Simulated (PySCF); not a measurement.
C9H11, charge +1, singlet, geometry from GFN2-xTB (a state made from the parent by changing its charge). Base run: HF/STO-3G (PySCF).

Here is a job for PySCF.
```python
from pyscf import gto, scf

mol = gto.Mole()
mol.atom = '''
    C     2.73207347   -1.13644600    0.06690017
    C     1.35931833   -0.58137755    0.03348589
    C     0.17341678   -1.17588690    0.02039803
    C    -1.13475097   -0.94398573   -0.01134151
    C    -2.28867901   -1.87284303   -0.02201106
    C    -1.27590113    0.46853450   -0.03358244
    C    -0.19270348    1.33633332   -0.02435437
    C    -0.41732952    2.81544485   -0.03940094
    C     1.09051377    0.81622313    0.00910543
    H     2.89885474   -1.76272288   -0.80911214
    H     2.85846467   -1.75818708    0.95271055
    H     3.47352687   -0.34365375    0.08147219
    H    -3.22724893   -1.32807960   -0.05045356
    H    -2.23002680   -2.52601092   -0.89215705
    H    -2.26782739   -2.49911551    0.86939195
    H    -2.29256184    0.83459859   -0.05752750
    H    -0.83623378    3.13379833    0.91413886
    H    -1.12590330    3.08571408   -0.81860138
    H     0.51003340    3.35414579   -0.20430198
    H     1.96317292    1.45353325    0.01924504
'''
mol.basis = 'sto-3g'
mol.charge = 1
mol.verbose = 4
mol.build()

mf = scf.RHF(mol)
mf.kernel()
```

The base run was repeated with changes; each row names its change, and settings that it needs were set with it.

| change | ΔE vs base (µEh) | fitting functions |
|---|---|---|
| base | 0.0 | - |
| auxbasis = cc-pvqz-jkfit | -6.9 | 1515 |
| auxbasis = def2-universal-jkfit | -1055 | 873 |
| auxbasis = default (with mf = mf.density_fit()) | -1055 | 873 |
| auxbasis = cc-pvtz-ri | -1027 | 1059 |
| auxbasis = def2-universal-jfit | 243 | 562 |
| auxbasis = even-tempered beta=3.0 | -6408 | 330 |
| auxbasis = even-tempered beta=1.6 | -2366 | 707 |
| only_dfj = on; auxbasis = def2-universal-jfit | -3955 | 562 |
| auxbasis = autoaux | -2701 | 671 |

A fitting set is made for a task (jfit for Coulomb, jkfit for Coulomb and exchange, ri for correlation) and for a family of orbital bases.
